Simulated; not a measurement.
`C[O][Al]([OH])[SH]` + `ClC[SiH2][GeH3]` → `C[O][Al]([OH])[CH2]Cl` + `S[SiH2][GeH3]`  (redistribution)

Computed with an electronic-structure code on PBE0-D4/def2-TZVP structures; ΔE is electronic, products minus reactants. CBS: MP2 limit from def2 TZ/QZ plus the TZ coupled-cluster correction, frozen cores. Functionals use def2-TZVPP. For Ge outer-core shells are correlated without core-valence functions, which leaves a few kJ/mol of doubt a bond. Scalar relativity is left out up to krypton. One conformer a species, not always the lowest.

Question: Is it downhill or uphill in electronic energy at CCSD(T)/CBS, and by how much? (An estimate is asked.)

Answer: The calculation gave: Uphill: ΔE = +46.7 kJ/mol.

Question: What do these levels give: ωB97X-V, r2SCAN, MP2/def2-TZVPP, SCS-MP2/def2-TZVPP, CCSD/def2-TZVPP, MP2/def2-QZVPP? (Best estimate.)

Answer: Computed: ωB97X-V 45.0, r2SCAN 43.7, MP2/def2-TZVPP 48.4, SCS-MP2/def2-TZVPP 47.9, CCSD/def2-TZVPP 47.7, MP2/def2-QZVPP 48.1 kJ/mol.

Largest T1 diagnostic among the species: 0.012.

From PBE to PBE0 (25 % exact exchange), in def2-TZVPP and without D4, ΔE moves by +3.3 kJ/mol.

Wall-clock times of runs on species here: PBE0-D4/def2-TZVP vibrational analysis (2 runs), 2.3 to 4.4 min each. They ran on 2 to 4 threads of Arm Neoverse N1 or Arm Neoverse V1. Shared hosts; development build.
